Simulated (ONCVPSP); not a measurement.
**Logarithmic derivatives: Lr (Z = 103), ONCV**

```json
{
  "Element": "lawrencium",
  "Generator": "ONCVPSP 4.0.1",
  "Type": "optimised norm-conserving Vanderbilt (ONCV)",
  "Functional": "PBE",
  "Relativity": "scalar-relativistic",
  "Frozen core": "[Xe] 4f14 5d10",
  "Valence charge": "25",
  "Reference configuration": "5f14 6s2 6p6 6d1 7s1 7p1",
  "Partial waves": "6s+7s: rc 2.15 bohr, ncon 5, nbas 9, qcut 5 1/bohr, 2 projectors; 6p+7p: rc 1.95 bohr, ncon 3, nbas 6, qcut 8.4 1/bohr, 2 projectors; 6d: rc 3.40 bohr, ncon 4, nbas 9, qcut 3.7 1/bohr, 1 projector; 5f: rc 0.90 bohr, ncon 4, nbas 8, qcut 11.8 1/bohr, local",
  "Local potential": "the f channel",
  "Core correction": "Teter function, fcfact 5, rcfact 1.25"
}
```

The phase is arctan(r·R′/R) of the radial function R(r), unwrapped; energies in Ha, scanned from -4 to 5 Ha. A pole is an energy at which the radial function vanishes at the test radius. The pseudo phase is shifted by a multiple of π to meet the all-electron one at the reference energy, and phase errors are pseudo minus all-electron; the curves can meet again beyond the range given. Levels narrower than the energy grid can be missing from the lists of poles. Where the grid stepped over a known ghost or core level, its pole and its step of π were put in at the level’s energy.

| channel | radius (bohr) | reference energy (Ha) | poles, all-electron | poles, pseudo | unbroken range about the reference energy with phases within 0.05 rad | phase error 1 Ha above the reference energy (rad) |
| --- | --- | --- | --- | --- | --- | --- |
| s | 2.18 | -0.23 | -2.57, 3.09 | -3.79, -2.57, 3.06 | above -3.8 | -0.000 |
| p | 1.99 | -0.07 | -0.42 | -3.07, -0.42 | above -3.1 | +0.000 |
| d | 3.44 | -0.10 | 0.12, 2.02 | -2.47, 0.12, 2.31 | -2.5 to 0.5 | +0.313 |
| f | 0.91 | -0.50 | none | none | the whole range | +0.001 |

Note: ghosts flagged at negative energy: s at -103.2 eV, p at -83.5 eV, d at -67.2 eV; no localised positive-energy state flagged. A true bound ghost makes a file unfit for plane-wave use.

Phases in the p channel:

```
E (Ha)  all-electron  pseudo
 -3.98         1.294   4.435
 -3.74         1.275   4.416
 -3.50         1.252   4.393
 -3.26         1.222   4.363
 -3.02         1.184   1.187
 -2.78         1.131   1.131
 -2.54         1.052   1.053
 -2.30         0.924   0.924
 -2.06         0.685   0.685
 -1.82         0.188   0.189
 -1.58        -0.558  -0.558
 -1.34        -1.057  -1.057
 -1.10        -1.300  -1.300
 -0.86        -1.433  -1.433
 -0.62        -1.519  -1.519
 -0.38        -1.581  -1.581
 -0.14        -1.631  -1.631
  0.10        -1.675  -1.675
  0.34        -1.717  -1.717
  0.58        -1.760  -1.760
  0.82        -1.808  -1.808
  1.06        -1.865  -1.865
  1.30        -1.938  -1.938
  1.54        -2.037  -2.037
  1.78        -2.186  -2.186
  2.02        -2.426  -2.427
  2.26        -2.822  -2.824
  2.50        -3.349  -3.352
  2.74        -3.795  -3.798
  2.98        -4.073  -4.076
  3.22        -4.240  -4.242
  3.46        -4.348  -4.349
  3.70        -4.421  -4.423
  3.94        -4.475  -4.477
  4.18        -4.516  -4.518
  4.42        -4.549  -4.551
  4.66        -4.575  -4.577
  4.90        -4.598  -4.600
```

Time and hardware: the ONCVPSP run behind this needed 7.7 s (wall time) on one thread (processor not recorded).
